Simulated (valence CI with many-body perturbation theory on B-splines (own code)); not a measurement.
The numbers below are computed, except where a source is named.
**Ra83+ in three bases**

Level of theory: configuration interaction combined with many-body perturbation theory (CI+MBPT): three valence electrons over a frozen Dirac-Fock core [He], radial functions for each j: 9 s, 9 p, 8 d, 6 f, 3 g, 1 h, with the one-electron correlation potential Σ1, the two-electron term Σ2, the three-electron term Σ3, Breit, model QED; selected CI, second order for the rest, scaled by the run's own slope (own B-spline code, finite nucleus).

The last digits are not significant, and no measured levels were compared; by estimate large intervals hold to a few tenths of a per cent, small ones and those within an open d or f shell to about a per cent.

The reference run has the lowest level (2s^2 2p1/2) J=1/2 and an ionisation energy of 28358.7 eV. Its largest variational space holds 8432 state functions.

Levels are named by their leading jj configuration (3d3/2^4 stands for four electrons in 3d with j = 3/2), which in mixed levels can hold well under half, so a name can repeat and another be missing. Letters in brackets count levels of one name in rising energy.

Changed runs:
A. basis 6 s, 6 p, 5 d, 3 f, 1 g
B. basis 5 s, 5 p, 4 d, 2 f

Excitation energies of the reference run in × 10³ cm⁻¹, and shifts in cm⁻¹:

| Level | Reference | A | B |
| --- | --- | --- | --- |
| (2s 2p1/2^2) J=1/2 | 3002.6 | -498 | -824 |
| (2s^2 2p3/2) J=3/2 | 26554 | +129 | -19 |
| (2s 2p1/2 2p3/2) J=3/2 [a] | 28688 | -413 | -1076 |
| (2s 2p1/2 2p3/2) J=5/2 | 29036 | +39 | -268 |
| (2s 2p1/2 2p3/2) J=1/2 | 29818 | -133 | -408 |
| (2s 2p1/2 2p3/2) J=3/2 [b] | 29822 | -44 | -127 |
| (2p1/2^2 2p3/2) J=3/2 | 32898 | -758 | -1235 |
| (2s 2p3/2^2) J=5/2 | 55388 | -111 | -717 |
| (2s 2p3/2^2) J=1/2 | 56516 | -241 | -556 |
| (2s 2p3/2^2) J=3/2 | 56520 | -37 | -269 |
| (2p1/2 2p3/2^2) J=3/2 | 58926 | -590 | -1327 |
| (2p1/2 2p3/2^2) J=5/2 | 59099 | -299 | -665 |
| Ionisation energy (eV) | 28358.7 | +0.021 | -0.05 |

Time and hardware: 3 timed runs behind this needed 3.5 to 9 s of wall time each, on one thread of Arm Neoverse V2. The hosts were shared, so the times are rough.
